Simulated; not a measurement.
Reactions of CH$_{6}$O$_{3}$Si, SMILES `OC(O)(O)[SiH3]`.

Isolated molecules relaxed with PBE0-D4/def2-TZVP; ΔE leaves out vibrations. CBS: MP2 limit from def2 TZ/QZ plus the TZ coupled-cluster correction, frozen cores. This one scheme is used for every species. Elements past krypton have def2 core potentials. For Br, I outer-core shells are correlated without core-valence functions, which leaves a few kJ/mol of doubt a bond. Scalar relativity is left out up to krypton. One conformer a species, not always the lowest.

Question: Order these by ΔE at CCSD(T)/CBS, lowest first. (Estimate.)
A. `OC(O)(O)[SiH3]` + `C=C[SiH2]O` → `C=C[SiH2]O[SiH3]` + `OC(O)O`
B. `OC(O)(O)[SiH3]` + HI → `OC(O)(O)I` + SiH₄
C. `OC(O)(O)[SiH3]` + `CC[SiH2]Br` → `[SiH3]C[SiH2]Br` + `CC(O)(O)O`
D. `OC(O)(O)[SiH3]` + CH₃OH → `CO[SiH3]` + `OC(O)O`
E. `OC(O)(O)[SiH3]` + `BO[SiH2]S` → `BO[SiH2]S[SiH3]` + `OC(O)O`
F. `OC(O)(O)[SiH3]` + `[CH3][Al]([SiH3])[SiH3]` → `[SiH3][Al]([SiH3])[SiH3]` + `CC(O)(O)O`
G. `OC(O)(O)[SiH3]` + `N=C(O)F` → `O/C(F)=N/[SiH3]` + `OC(O)O`
H. `OC(O)(O)[SiH3]` + `CB(C)F` → `CB(F)[SiH3]` + `CC(O)(O)O`

Answer: A (-1.44 eV), D (-1.23 eV), E (-0.99 eV), G (-0.85 eV), C (-0.66 eV), F (-0.19 eV), B (+0.09 eV), H (+0.31 eV).

Largest T1 diagnostic: 0.014, for `[SiH3][Al]([SiH3])[SiH3]`.

Wall-clock times of runs on species here: PBE0-D4/def2-TZVP vibrational analysis (16 runs), 3.6 s to 4 min each. They ran on 2 to 4 threads of various AMD EPYC, Arm Neoverse and Intel Xeon processors (where recorded), plus one NVIDIA H100 GPU for one of the runs. Some shared hosts and GPUs; development build.
